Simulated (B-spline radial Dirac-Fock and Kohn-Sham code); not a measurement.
# Relativistic shifts of the levels of Es⁹⁵⁺

System: einsteinium as Es⁹⁵⁺ in the configuration [He] 2s2.

Both columns are ΔSCF binding energies of the configuration average from a radial B-spline solver: non-relativistic Hartree-Fock with a point nucleus, and Dirac-Fock with a finite nucleus and the Coulomb interaction alone, averaged over the two j levels with weights 2j+1.

```csv
shell,Hartree-Fock (eV),Dirac-Fock (eV),shift (eV),shift (%)
1s,130610.0,153686.8,+23076.84,+17.67
2s,31872.8,39049.6,+7176.79,+22.52
```

Relativity binds 1s, 2s more strongly, among those listed most of all 2s in relative terms.

Values without a named source are computed, but for edge energies of neutral atoms, which are taken from tables.
